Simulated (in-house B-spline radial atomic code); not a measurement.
Whole-atom quantities along the 64-electron series, configuration [Kr] 4d10 4f14 5s2 5p2. Computed with an all-electron radial atomic-structure program (B-spline basis): non-relativistic Hartree-Fock, average of the configuration, point nuclei.

For ions that NIST doesn't list, the configuration is carried over from the isoelectronic series.

This level leaves out relativity, spin-orbit splitting included, which matters for heavy ions.

```
  ion    Z  E/Z² (Eh)  Σ<r²> (bohr²)  n(0)/Z³ (bohr⁻³)  Lamb diamagnetic shielding (ppm)  repulsion over attraction
Cf34+   98    -3.0495         5.7897           0.72366                           12121.3                    0.12471
Es35+   99    -3.0583         5.6043           0.72392                           12266.5                    0.12373
Fm36+  100     -3.067          5.428           0.72418                           12411.7                    0.12275
Md37+  101    -3.0755         5.2602           0.72443                           12556.8                    0.12179
No38+  102    -3.0839         5.1004           0.72468                             12702                    0.12085
Lr39+  103    -3.0921         4.9481           0.72493                           12847.1                    0.11991
Rf40+  104    -3.1002         4.8027           0.72517                           12992.2                    0.11898
Db41+  105    -3.1082         4.6638           0.72541                           13137.4                    0.11807
Sg42+  106    -3.1161         4.5311           0.72564                           13282.5                    0.11717
Bh43+  107    -3.1238         4.4041           0.72587                           13427.6                    0.11628
Hs44+  108    -3.1315         4.2826            0.7261                           13572.6                     0.1154
Mt45+  109     -3.139         4.1662           0.72632                           13717.7                    0.11454
Ds46+  110    -3.1464         4.0546           0.72654                           13862.8                    0.11368
Rg47+  111    -3.1536         3.9475           0.72676                           14007.8                    0.11284
Cn48+  112    -3.1608         3.8448           0.72697                           14152.9                      0.112
Fl50+  114    -3.1748         3.6513           0.72739                           14442.9                    0.11037
Mc51+  115    -3.1817         3.5601            0.7276                             14588                    0.10957
Lv52+  116    -3.1885         3.4724            0.7278                             14733                    0.10877
Ts53+  117    -3.1951         3.3879             0.728                             14878                    0.10799
Og54+  118    -3.2017         3.3066           0.72819                             15023                    0.10722
```

Task: With what power of Z does the column «Σ<r²> (bohr²)» change over this range?

Result: A fit of the logarithm of its size against log Z from Z = 98 to 118 has slope -3.01. Unscreened non-relativistic hydrogenic orbitals would give -2.

Timing: 20 timed runs behind this needed 0.06 to 0.22 s of wall time each (median 0.1 s), on one thread (processor not recorded).
